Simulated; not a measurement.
Reaction (ligand exchange at the Sn–S bond): `CS[S][SnH3]` + `OCS` → `SC[O][SnH3]` + `CSS`

Computed with an electronic-structure code on PBE0-D4/def2-TZVP structures; ΔE is electronic, products minus reactants. CCSD(T)/CBS adds triple-zeta CCSD(T) − MP2 to the extrapolated MP2 energy (def2 sets, frozen cores). Functionals use def2-TZVPP. B3LYP here is the variant with VWN-RPA as its local correlation; programs differ in this. Elements past krypton have def2 core potentials. For Sn outer-core shells are correlated without core-valence functions, which leaves a few kJ/mol of doubt a bond. Each species was taken in one conformer, which may not be the lowest.

Task: Is it downhill or uphill in electronic energy at CCSD(T)/CBS, and by how much? (Best estimate.)

Result: the program gave: Uphill: ΔE = +26.3 kJ/mol.

Task: What do these levels give: PBE-D4, B2PLYP, B3LYP, HF/def2-TZVPP, HF/CBS(def2), MP2/CBS(def2)? (An estimate is asked.)

Result: the program gave: PBE-D4 26.9, B2PLYP 23.4, B3LYP 23.7, HF/def2-TZVPP 26.9, HF/CBS(def2) 26.1, MP2/CBS(def2) 29.5 kJ/mol.

Largest T1 diagnostic among the species: 0.014.

From PBE to PBE0 (25 % exact exchange), in def2-TZVPP and without D4, ΔE moves by +4.3 kJ/mol.

Wall times of runs on species here (7 to 10 atoms): PBE-D4/def2-TZVPP single point (4 runs), 1.1 to 2.9 s each; CCSD(T)/def2-TZVPP single point (4 runs), 12 s to 2.9 min each. They ran on 2 to 4 threads of various Arm Neoverse and Intel Xeon processors (where recorded). Some hosts were shared, so the times are rough. The program was a development build.
